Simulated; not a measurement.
Polarisability of the rutherfordium ion Rf+, [Rn] 5f14 6d1 7s2, at imaginary frequency. Method: non-relativistic Kohn-Sham, LDA (Slater exchange, VWN5 correlation), spin-polarised, spherical densities, point nucleus; open shells are filled with parallel spins first (spin-orbit coupling, left out, can overturn this in heavy ions); relativity is left out, which matters for an element this heavy; computed with a radial shooting solver on a logarithmic mesh with Libxc functionals. Response by self-consistent Sternheimer equations with the Hartree and adiabatic LDA kernel.

w (hartree),alpha1(iw) (bohr^3)
0.00266,80.78
0.0143,80.26
0.0360,77.48
0.0697,69.77
0.118,56.16
0.186,40.06
0.280,26.34
0.413,16.86
0.605,10.87
0.892,7.038
1.35,4.433
2.12,2.587
3.59,1.324
6.94,0.5269
17.5,0.1218

Static values: alpha1 = 80.80 bohr^3 (11.97 angstrom^3; uncoupled 162.2). C6 = 964.7, triple-dipole C9 = 54530 atomic units. One-pole (London) frequency 4 C6 / (3 alpha1^2) = 0.197 hartree, against 0.374 for minus the highest occupied eigenvalue. The dipole shielding factor is 0.990, as the force sum rule N/Z = 0.990 demands.

The run behind this took 3 s (wall time) on one thread (processor not recorded).
